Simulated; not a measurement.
The same substitution along the group O, S, Se.

Isolated molecules relaxed with PBE0-D4/def2-TZVP; ΔE leaves out vibrations. CBS: MP2 limit from def2 TZ/QZ plus the TZ coupled-cluster correction, frozen cores. This one scheme is used for every species. Functionals use def2-TZVPP. B3LYP here is the variant with VWN-RPA as its local correlation; programs differ in this. For Se outer-core shells are correlated without core-valence functions, which leaves a few kJ/mol of doubt a bond. Scalar relativity is left out up to krypton. Each species was taken in one conformer, which may not be the lowest.

| reaction | CCSD(T)/CBS(def2) (kJ/mol) |
| --- | --- |
| `NCO[SiH3]` + H–F → `FCO[SiH3]` + NH₃ | 9 |
| `NCS[SiH3]` + H–F → `FCS[SiH3]` + NH₃ | 10 |
| `NC[Se][SiH3]` + H–F → `FC[Se][SiH3]` + NH₃ | ? |

Q: Fill in the missing values. (Estimate.)

A: The calculation gave: `NC[Se][SiH3]` + H–F → `FC[Se][SiH3]` + NH₃: +23.7 kJ/mol.

Largest T1 diagnostic: 0.012, for `FCS[SiH3]`.

Wall-clock times of runs on species here: PBE0-D4/def2-TZVP vibrational analysis (7 runs), 1.2 s to 2.8 min each. They ran on 2 to 4 threads of various AMD EPYC, Arm Neoverse and Intel Xeon processors (where recorded). Some shared hosts; development build.
